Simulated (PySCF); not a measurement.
A calculation to check before its numbers are used.

A geometry optimisation on C10H12S2Ta, SMILES `[SH][Ta+2]12345678([SH])(<-[cH]9[cH]->1[cH]->2[cH-]->3[cH]->49)<-[cH]1[cH]->5[cH]->6[cH-]->7[cH]->81` (doublet state). Computed with PBE0-D3(BJ)/def2-SVP geometry optimisation, gas phase, def2 core potentials past Kr in PySCF.

Driver input (Å, GFN1-xTB start):

```
{"job": {"xc": "PBE0", "basis": "def2-SVP", "d3": "d3bj", "grid": 1, "maxiter": 40, "shake": 0.03, "kind": "geom"}, "charge": 0, "multiplicity": 2}
Ta     0.2912    -0.1346     0.0073
C     -1.5857    -0.0483     1.4616
C     -0.9204     1.1672     1.6576
C      0.5096     0.8501     2.1776
C      0.4960    -0.5793     2.2215
C     -0.7365    -1.0965     1.8010
H     -2.5731    -0.1188     1.1549
H     -1.2098     2.1899     1.5419
H      1.1640     1.5637     2.5573
H      1.3321    -1.1259     2.6807
H     -1.0277    -2.1653     1.8626
C     -1.4100    -0.5463    -1.5959
C     -0.2805    -0.9091    -2.1967
C      0.5668     0.2138    -2.2575
C     -0.1379     1.2924    -1.8173
C     -1.3912     0.8963    -1.3945
H     -2.2759    -1.1576    -1.4488
H      0.0420    -1.9233    -2.4619
H      1.5978     0.2167    -2.7113
H      0.1112     2.3804    -1.8550
H     -2.2629     1.4663    -1.0990
S      2.4173     1.0371    -0.1303
H      3.0955     0.4559     0.7492
S      1.5698    -2.0978    -0.0034
H      2.5084    -1.8634    -0.9311
```

Output:

```
step   0  E = -1240.49427228  max force = 0.119490
step   1  E = -1240.54808609  max force = 0.029550
step   2  E = -1240.55359557  max force = 0.013491
step   3  E = -1240.55665283  max force = 0.005634
step   4  E = -1240.55716994  max force = 0.002727
step   5  E = -1240.55732532  max force = 0.002191
step   6  E = -1240.55740348  max force = 0.002284
step   7  E = -1240.55749547  max force = 0.001696
step   8  E = -1240.55757136  max force = 0.001573
step   9  E = -1240.55762872  max force = 0.001135
step  10  E = -1240.55766727  max force = 0.001119
step  11  E = -1240.55769909  max force = 0.001517
step  12  E = -1240.55773069  max force = 0.001613
step  13  E = -1240.55776972  max force = 0.001387
step  14  E = -1240.55781560  max force = 0.001253
step  15  E = -1240.55786844  max force = 0.001557
step  16  E = -1240.55791580  max force = 0.001173
step  17  E = -1240.55794797  max force = 0.000898
step  18  E = -1240.55796873  max force = 0.000849
step  19  E = -1240.55799094  max force = 0.000709
step  20  E = -1240.55802465  max force = 0.000990
optimisation timeout
```

Energies are in Eh and forces in Eh/bohr.

Question: How far was the optimisation from its goal when time ran out?

Answer: After 21 gradient evaluations the largest force component was 0.00099 Eh/bohr against a threshold of 0.00045, and over the last 5 steps the energy changed by -0.098 kcal/mol in all, within a range of 0.098 kcal/mol, the last step by -0.021 kcal/mol. The energy rose in none of the 20 steps.

Question: How can it be mended?

Answer: Restart from the last geometry with more time.

The PBE0-D3(BJ)/def2-SVP geometry optimisation behind this (25 atoms in its input) was stopped at its time limit after 1.8 h of wall time on one thread of Intel Xeon at 2.5 GHz, with a peak memory of 2.1 GiB. The host was shared with other jobs, which can slow a run.
